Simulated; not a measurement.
Results of a calculation; reference values are marked as such.
Q: Pu37+, configuration [Kr] 4d10 4f11. Code: a radial shooting solver on a logarithmic mesh with Libxc functionals. Model: Dirac Kohn-Sham, LDA (Slater exchange, Perdew-Wang correlation), spin-unpolarised, spherical densities, finite nucleus; open shells are shared between the two j in proportion to 2j + 1; Fermi nuclear charge, rms radius 5.8948 fm. Some entries of the table are withheld. Estimate them.

| orbital | occ. | eigenvalue (Ry) | r(max) (bohr) | <r> (bohr) |
|---|---|---|---|---|
| 1s1/2 | 2 | -9047.839 | 0.007824 | 0.01324 |
| 2s1/2 | 2 | -1781.354 | 0.04702 | 0.05471 |
| 2p1/2 | 2 | -1725.091 | 0.03331 | 0.04412 |
| 2p3/2 | 4 | -1411.952 | 0.04250 | 0.05462 |
| 3s1/2 | 2 | -521.9674 | 0.1327 | 0.1423 |
| 3p1/2 | 2 | -495.9130 | 0.1225 | (1) |
| 3p3/2 | 4 | -422.9505 | 0.1407 | (2) |
| 3d3/2 | 4 | -381.2284 | 0.1078 | 0.1308 |
| 3d5/2 | 6 | -366.5442 | 0.1126 | 0.1363 |
| 4s1/2 | 2 | -198.9251 | 0.2920 | 0.3031 |
| 4p1/2 | 2 | -186.9970 | (3) | 0.2999 |
| 4p3/2 | 4 | -166.6058 | (4) | 0.3334 |
| 4d3/2 | 4 | -147.5120 | 0.3061 | 0.3255 |
| 4d5/2 | 6 | -143.6450 | 0.3153 | 0.3349 |
| 4f5/2 | 4.71429 | -118.9177 | 0.2617 | 0.3128 |
| 4f7/2 | 6.28571 | -117.8220 | 0.2655 | 0.3170 |

A: 
(1) 3p1/2 <r> (bohr): 0.1333
(2) 3p3/2 <r> (bohr): 0.1520
(3) 4p1/2 r(max) (bohr): 0.2871
(4) 4p3/2 r(max) (bohr): 0.3204

The run behind this took 0.1 s on one thread (processor not recorded).
